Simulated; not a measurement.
Computed with an electronic-structure code on PBE0-D4/def2-TZVP structures; ΔE is electronic, products minus reactants. CCSD(T)/CBS adds triple-zeta CCSD(T) − MP2 to the extrapolated MP2 energy (def2 sets, frozen cores). Functionals use def2-TZVPP. Each species was taken in one conformer, which may not be the lowest.

Reaction (substitution at a C–Si bond): `O=C[SiH2]BO` + CH₃NH₂ → `CNC=O` + `OB[SiH3]`

`O=C[SiH2]BO`:

```xyz
10

O     0.604    1.810    0.540
C     0.907    1.212   -0.473
Si    0.204   -0.557   -0.813
B    -0.978   -0.970    0.797
O    -1.079   -0.041    1.758
H     1.596    1.716   -1.188
H     1.384   -1.449   -0.995
H    -0.498   -0.484   -2.127
H    -1.588   -1.993    0.939
H    -0.552    0.757    1.563
```

CH₃NH₂:

Z-matrix (Å, degrees):
```
C
N 1 1.453
H 1 1.092 2 109.4
H 1 1.100 2 115.4 3 -121.6
H 1 1.092 2 109.4 3 116.8
H 2 1.012 1 110.6 3 62.6
H 2 1.012 1 110.6 3 -179.3
```

`CNC=O`:

Z-matrix (Å, degrees):
```
C
N 1 1.441
H 1 1.093 2 111.3
H 1 1.093 2 111.3 3 121.7
H 1 1.089 2 107.5 3 -119.2
C 2 1.351 1 122.9 3 120.1
H 2 1.005 1 119.4 3 -60.1
O 6 1.209 2 125.5 1 -0.1
H 6 1.106 2 112.0 1 180.0
```

`OB[SiH3]`:

```xyz
8

O     1.673    0.690    0.293
B     0.394    0.424    0.637
Si   -0.800   -0.571   -0.664
H     2.165    1.164    0.971
H    -0.012    0.784    1.714
H    -1.996    0.262   -0.983
H    -1.300   -1.823   -0.027
H    -0.124   -0.931   -1.941
```

```csv
level,ΔE (eV)
ωB97M-V,-0.64
B2PLYP,-0.70
PBE0,-0.75
SCS-MP2/def2-TZVPP,-0.65
```

(1) What does CCSD(T)/CBS give? (Best estimate.)

Largest T1 diagnostic among the species: 0.017.

Answers

(1) The calculation gave: -0.58 eV. The listed levels differ from it by -0.06, -0.12, -0.17, -0.07 eV.

In def2-TZVPP, CCSD(T) changes the Hartree–Fock value by +0.19 eV (the triples alone add +0.02 eV) and MP2 changes it by +0.13 eV. The D4 term adds +0.03 eV with B3LYP and +0.02 eV with PBE0; it sums over pairs of atoms, weighted by their polarisabilities, and B3LYP, whose exchange is more repulsive, gets the larger term.

B3LYP here is the variant with VWN-RPA as its local correlation; programs differ in this.

CCSD(T)/CBS has its own doubt, a few kJ/mol and more with outer-core shells, so smaller differences from it don't rank the levels.

Wall times of runs on species here (7 to 10 atoms): PBE0-D4/def2-TZVPP single point (4 runs), 1.1 to 2.5 s each on 2 to 4 threads; B97M-V/def2-TZVPP single point (3 runs), 3.6 to 9 s each on 2 threads; wB97M-V/def2-TZVPP single point (4 runs), 4.1 to 9.5 s each on 2 to 4 threads; PBE0-D4/def2-TZVP relaxation (4 runs), 4.4 to 68 s each on 2 to 4 threads; CCSD(T)/def2-TZVPP single point (4 runs), 7 s to 1.7 min each on 2 to 4 threads; PBE0-D4/def2-TZVP vibrational analysis (3 runs), 25 to 94 s each on 2 threads. The processor was Arm Neoverse V1 (where recorded). Some hosts were shared, so the times are rough. The program was a development build.
